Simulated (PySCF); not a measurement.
**How methods differ on the fine-structure interval of Ds⁹¹⁺**

Ds⁹¹⁺ [Ar] 3d1 [3d3/2^1, M_J = 3/2] → Ds⁹¹⁺ [Ar] 3d1 [3d5/2^1, M_J = 5/2], as a difference of total energies. Calculation: PySCF 2.14, in an even-tempered Gaussian basis (14 s from 43 bohr⁻², ratio 2.8; 13 p from 55 bohr⁻², ratio 2.8; 8 d from 55 bohr⁻², ratio 2.8; 3 f from 170 bohr⁻², ratio 3); the two-component X2C-1e Hamiltonian. Correlated levels: [Ne] frozen; the 58 highest virtual spinors dropped. "Screened" scales the spin-orbit matrix elements by Boettger's factors to mimic the two-electron term; Breit and QED terms are absent.

```json
{"method": "GHF (screened spin-orbit)", "fine-structure interval (cm⁻¹)": "3923900"}
{"method": "GMP2 (screened spin-orbit)", "fine-structure interval (cm⁻¹)": "3925700"}
{"method": "GHF (bare spin-orbit)", "fine-structure interval (cm⁻¹)": "4326300"}
```
